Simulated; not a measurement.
Md10+, 91 electrons, occupied as [Rn] 5f5 (the NIST ground configuration).

Method: scalar-relativistic Kohn-Sham, SCAN, spin-polarised, spherical densities, finite nucleus; open shells are filled with parallel spins first (spin-orbit coupling, left out, can overturn this in heavy ions); meta-GGA in the generalised Kohn-Sham scheme; Fermi nuclear charge, rms radius 5.89 fm (estimated from 0.836 A^(1/3) + 0.57 fm); computed with a radial shooting solver on a logarithmic mesh with Libxc functionals.

Energy parts (eV):
| part | energy |
|---|---|
| total | -968338.06 |
| kinetic | 1190140.33 |
| electron-nucleus | -2481717.42 |
| Hartree | 338327.10 |
| exchange-correlation | -15088.08 |

Orbitals (lengths in bohr, moments of r in powers of bohr; r(max) is where P^2 peaks):
orbital	occ.	eigenvalue (eV)	<r^4>	r(max)
1s down	1	-146546.6	1.171e-07	0.006773
1s up	1	-146546.6	1.171e-07	0.006773
2s up	1	-28629.82	0.00001524	0.04151
2s down	1	-28629.73	0.00001524	0.04151
2p up	3	-22936.35	0.00001548	0.03659
2p down	3	-22936.26	0.00001548	0.03659
3s up	1	-7598.791	0.0005352	0.1183
3s down	1	-7597.878	0.0005351	0.1183
3p up	3	-6046.698	0.0006936	0.1236
3p down	3	-6045.624	0.0006935	0.1235
3d up	5	-4886.720	0.0005455	0.1017
3d down	5	-4885.732	0.0005454	0.1017
4s up	1	-2185.023	0.01030	0.2625
4s down	1	-2184.285	0.01030	0.2626
4p up	3	-1678.367	0.01508	0.2850
4p down	3	-1677.696	0.01506	0.2850
4d up	5	-1234.201	0.01852	0.2875
4d down	5	-1233.355	0.01848	0.2875
4f up	7	-790.0492	0.01852	0.2457
4f down	7	-788.7140	0.01845	0.2458
5s up	1	-648.8806	0.1619	0.5326
5s down	1	-645.1564	0.1616	0.5320
5p up	3	-484.5792	0.2657	0.5961
5p down	3	-480.1840	0.2673	0.5944
5d up	5	-327.9672	0.4594	0.6576
5d down	5	-323.2551	0.4678	0.6558
6s up	1	-222.7884	2.529	1.061
6s down	1	-221.4552	2.598	1.063
5f up	5	-179.2861	1.159	0.7539
6p up	3	-174.0227	4.558	1.226
6p down	3	-172.4627	4.642	1.227

The highest occupied level is 6p down at -172.46 eV. For comparison, the ionisation energy in NIST's Atomic Spectra Database is 187 eV (theoretical). In exact Kohn-Sham theory the highest level is minus the ionisation energy, but local and semilocal functionals leave it too shallow, through self-interaction and a potential that decays too fast; potentials with the right tail come closer. Spin moment in Bohr magnetons: 5. Summed over all electrons, <r^2> = 30.66 bohr^2, which gives a Langevin (diamagnetic) susceptibility term of -24.3 x 10^-6 cm^3/mol. The density falls to 0.001 e/bohr^3 at r = 2.61 bohr. The spin density at the nucleus is -60.5 e/bohr^3 (1s 0.1, 2s -9.8, 3s -43.9, 4s 40.4, 5s -113.7, 6s 66.3). The electron density at the nucleus is 1.496e+07 e/bohr^3 (large components only).

Empty levels of this run are not shown, since the potential may be unsettled where no density lies.

The run behind this took 0.34 s (wall time) on one thread (processor not recorded).
